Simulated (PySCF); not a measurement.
## `Cc1ccccc1`: ΔSCF against reference XPS values

Measured values to reproduce (core binding energies): C 1s of C3/C7 290.11 eV [1]; C 1s of C5 290.18 eV [1]; C 1s of C4/C6 290.25 eV [1]; C 1s of C2 290.41 eV [1]; C 1s of C1 290.70 eV [1]. Sources and the comparison follow the method.

C7H8.
Bonds: C1–C2, C2–C3 (aromatic), C3–C4 (aromatic), C4–C5 (aromatic), C5–C6 (aromatic), C6–C7 (aromatic), C2–C7 (aromatic). Hydrogens: H8, H9, H10 on C1; H11 on C3; H12 on C4; H13 on C5; H14 on C6; H15 on C7.

Theory: delta-SCF UKS SCAN, pcX-2 on the ionised atom, pcseg-1 elsewhere, spin-free X2C in PySCF 2.14.0. Each binding energy is the total energy of the core-ionised species, with the hole localised on one atom, minus that of the ground state; both are solved self-consistently, so orbital relaxation is included.

| atom | environment | level | this calculation (eV) | reference (eV) | difference (eV) | source |
| --- | --- | --- | --- | --- | --- | --- |
| C3/C7 | aromatic CH carbon | C 1s | 290.00 | 290.11 | -0.11 | [1] |
| C5 | aromatic CH carbon | C 1s | 290.02 | 290.18 | -0.16 | [1] |
| C4/C6 | aromatic CH carbon | C 1s | 290.12 | 290.25 | -0.13 | [1] |
| C2 | substituted aromatic carbon | C 1s | 290.28 | 290.41 | -0.13 | [1] |
| C1 | benzylic-type carbon | C 1s | 290.71 | 290.70 | +0.01 | [1] |

[1] measured, gas; Wang, Chong, Molecules 2025, 30, 2887 (The role of exchange energy in modeling core-electron binding energies of strongly polar bonds) Note: vertical.

Problem. How well does this level of theory reproduce the measurements here?

Solution. Over the 5 different measured values (5 distinct lines) the mean signed difference is -0.10 eV, the mean unsigned one 0.11 eV and the largest 0.16 eV. The calculation is vertical and has no vibrational structure, and measured positions depend on the energy calibration.

Lowest listed C 1s: C3/C7, bonded to 2 C (aromatic in the SMILES) and H. Highest, 0.71 eV above it: C1, bonded to C and 3 H. The widest gap between neighbouring values is 0.43 eV, between 290.28 and 290.71 eV. The values 290.00 and 290.02 eV lie too close for their order to be trusted.

One atom of each set of topologically equivalent atoms was ionised and stands for the set; in this conformer not all members are related by symmetry, and their own values weren't computed. The unrestricted hole states depart most from a pure doublet (⟨S²⟩ = 0.75; over 0.85 named) for C 1s of C2 (0.85), which makes this value less certain. Isolated species at its PBE0-D3(BJ)/def2-SVP geometry, gas phase.

Hardware: Arm Neoverse V1, one thread, shared host. Cost: 58 s of wall time.
